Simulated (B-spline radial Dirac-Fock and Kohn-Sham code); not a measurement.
Form factor and incoherent scattering function of Np⁷⁴⁺

System: Np⁷⁴⁺, [Ar] 3d1.

Calculated with a B-spline atomic structure program, using Dirac-Fock orbitals of the configuration average with a finite nucleus. f₀ is the Fourier transform of the spherical electron density, S the Waller-Hartree incoherent function, and s = sin θ/λ.

```csv
s (Å⁻¹),f₀,S
0,19.000,0.000
0.05,18.996,0.004
0.1,18.984,0.018
0.15,18.963,0.040
0.2,18.934,0.071
0.25,18.898,0.110
0.3,18.853,0.158
0.35,18.800,0.215
0.4,18.740,0.279
0.45,18.671,0.352
0.5,18.596,0.432
0.6,18.422,0.615
0.7,18.220,0.825
0.8,17.991,1.062
0.9,17.737,1.320
1,17.461,1.599
1.1,17.163,1.895
1.2,16.845,2.206
1.4,16.163,2.858
1.6,15.432,3.537
1.8,14.669,4.224
2,13.893,4.904
2.5,11.991,6.512
3,10.287,7.930
3.5,8.881,9.143
4,7.787,10.167
5,6.356,11.752
6,5.496,12.922
```

f₀ starts at the number of electrons, 19, and has fallen to half at s ≈ 3.28 Å⁻¹. The sum of ⟨r²⟩ over the electrons is 0.2232 bohr².
